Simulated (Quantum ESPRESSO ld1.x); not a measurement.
Values are calculated unless marked as measured or tabulated.
Question: All-electron atom: the mendelevium ion Md53+ in [Kr] 4d10 4f2 (the NIST ground configuration). Level of theory: Dirac Kohn-Sham, relativistic LDA (MacDonald-Vosko exchange, VWN5 correlation), spin-unpolarised, spherical densities, point nucleus; open shells fill j = l - 1/2 first (ld1.x of Quantum ESPRESSO 7.5). Some entries of the table are withheld. Estimate them.

orbital  occ.  eigenvalue (eV)  <r> (bohr)
1s1/2       2      -147658.921     0.01184
2s1/2       2       -30750.482     0.04879
2p1/2       2       -29807.595         (1)
2p3/2       4       -23744.074         (2)
3s1/2       2        -9903.163      0.1270
3p1/2       2              (3)      0.1186
3p3/2       4              (4)      0.1385
3d3/2       4        -7415.334      0.1187
3d5/2       6        -7135.739      0.1243
4s1/2       2              (5)      0.2615
4p1/2       2              (6)      0.2569
4p3/2       4              (7)      0.2885
4d3/2       4        -3390.621      0.2763
4d5/2       6        -3303.094      0.2846
4f5/2       2              (8)      0.2570
4f7/2       0              (9)      0.2607

Answer: 
(1) 2p1/2 <r> (bohr): 0.03899
(2) 2p3/2 <r> (bohr): 0.05047
(3) 3p1/2 eigenvalue (eV): -9485.812
(4) 3p3/2 eigenvalue (eV): -8030.974
(5) 4s1/2 eigenvalue (eV): -4319.837
(6) 4p1/2 eigenvalue (eV): -4130.845
(7) 4p3/2 eigenvalue (eV): -3671.499
(8) 4f5/2 eigenvalue (eV): -2962.662
(9) 4f7/2 eigenvalue (eV): -2935.140

The run behind this took 0.82 s of wall time on one thread of Intel Xeon at 2.6 GHz. The host was shared, so the time is rough.
